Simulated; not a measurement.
All-electron atom: Np32+ in [Kr] 4d10 4f14 5s1. Calculated with a radial shooting solver on a logarithmic mesh with Libxc functionals: non-relativistic Kohn-Sham, LDA (Slater exchange, Perdew-Wang correlation), spin-unpolarised, spherical densities, point nucleus; relativity is left out, which matters for an element this heavy. Some entries of the table are withheld. Estimate them.

orbital  occ.  eigenvalue (eV)  <r^2> (bohr^2)  <1/r> (bohr^-1)
1s          2        -103629.7       0.0003534              (1)
2s          2        -18783.71        0.005417            21.93
2p          6        -18217.40        0.003974            21.98
3s          2        -5422.952         0.03251            8.655
3p          6        -5144.652         0.02961            8.624
3d         10        -4624.144         0.02234              (2)
4s          2              (3)          0.1424            3.975
4p          6        -1889.117          0.1420            3.907
4d         10        -1647.444          0.1387            3.771
4f         14        -1313.088          0.1249            3.563
5s          1        -1026.528          0.4836              (4)

Answer. 
(1) 1s <1/r> (bohr^-1): 92.40
(2) 3d <1/r> (bohr^-1): 8.578
(3) 4s eigenvalue (eV): -2018.689
(4) 5s <1/r> (bohr^-1): 2.104

The run behind this needed 0.08 s of wall time on one thread (processor not recorded).
